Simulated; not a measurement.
Values are calculated unless marked as measured or tabulated.
Isoelectronic series with 3 electrons, all held in the configuration [He] 2s1, which need not be the ground one along the series. Level of theory: Dirac Kohn-Sham, PBE, spin-unpolarised, spherical densities, finite nucleus; Fermi nuclear charge, rms radius of each element as measured or else 0.836 A^(1/3) + 0.57 fm (a radial shooting solver on a logarithmic mesh with Libxc functionals). Total energies (hartree) and orbital eigenvalues (hartree) (* marks an orbital that is empty in some or all of the ions):

| ion | E (hartree) | 2p1/2* | 2s1/2 | 1s1/2 |
|---|---|---|---|---|
| Re72+ | -6815.4203 | -734.8214 | -741.4910 | -2970.930 |
| Os73+ | -7018.1425 | -757.5578 | -764.3614 | -3059.685 |
| Ir74+ | -7224.8178 | -780.7657 | -787.7080 | -3150.161 |
| Pt75+ | -7435.4387 | -804.4544 | -811.5345 | -3242.356 |
| Au76+ | -7650.1208 | -828.6341 | -835.8543 | -3336.317 |
| Hg77+ | -7868.9029 | -853.3151 | -860.6747 | -3432.061 |
| Tl78+ | -8091.9032 | -878.5083 | -886.0098 | -3529.640 |
| Pb79+ | -8319.1612 | -904.2251 | -911.8675 | -3629.067 |
| Bi80+ | -8550.7873 | -930.4774 | -938.2616 | -3730.392 |
| Po81+ | -8786.8206 | -957.2775 | -965.2004 | -3833.628 |
| At82+ | -9027.5170 | -984.6394 | -992.7096 | -3938.889 |
| Rn83+ | -9272.4697 | -1012.574 | -1020.763 | -4045.988 |
| Fr84+ | -9522.4622 | -1041.099 | -1049.429 | -4155.276 |
| Ra85+ | -9777.2342 | -1070.229 | -1078.692 | -4266.633 |
| Ac86+ | -10037.1728 | -1099.980 | -1108.591 | -4380.228 |
| Th87+ | -10301.6628 | -1130.364 | -1139.083 | -4495.783 |
| Pa88+ | -10571.9807 | -1161.408 | -1170.278 | -4613.867 |
| U89+ | -10846.7101 | -1193.118 | -1202.069 | -4733.842 |
| Np90+ | -11127.9267 | -1225.528 | -1234.633 | -4856.634 |

Run times: 19 timed runs behind this took 0.05 s of wall time each, on one thread (processor not recorded).
